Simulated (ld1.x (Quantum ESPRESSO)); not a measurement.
## Pseudopotential generation for terbium (Tb): TM, PBEsol, scalar-relativistic.

terbium (Tb), norm-conserving Troullier–Martins (Kleinman–Bylander form), made with ld1.x (Quantum ESPRESSO) 7.5 (PBEsol, scalar-relativistic). Core [Kr] 4d10, reference 4f8.5 5s2 5p6 5d0.5 6s2 6p0. Waves: 5s (bound): rc 1.60 bohr; 5p (bound): rc 1.85 bohr; 5d (bound): rc 3.55 bohr; 4f (bound): rc 0.60 bohr. Local part: all-electron potential smoothed inside 1.45 bohr (lloc = -1). Core correction: none.

Occupied shells without a wave of their own: 6s. They enter only through the test configuration that unscreens the potential.

All-electron outer shells of the reference configuration (PBEsol, scalar-relativistic, ld1.x):

```tsv
shell	level (eV)	outermost node (bohr)	outermost maximum (bohr)
4p	-283.53	0.28	0.53
4d	-150.16	0.26	0.55
5s	-49.43	0.64	1.18
5p	-26.41	0.69	1.33
4f	-5.94	–	0.55
6s	-4.01	1.59	3.41
5d	-1.90	0.78	2.02
6p	-1.26	1.92	4.66
```

(1) Does this generation succeed?

Results:

(1) No. ld1.x (Quantum ESPRESSO) 7.5 stopped with "run_pseudo: Errors in PS-KS equation": the pseudo-atom solver did not find the valence states with the expected number of nodes, which is the usual sign of a ghost state. Before that it printed "Warning: n=2, l=0 expected 1 nodes, found 2".

Timing: the calculation behind this lasted 1.4 s of wall time on one thread (processor not recorded).
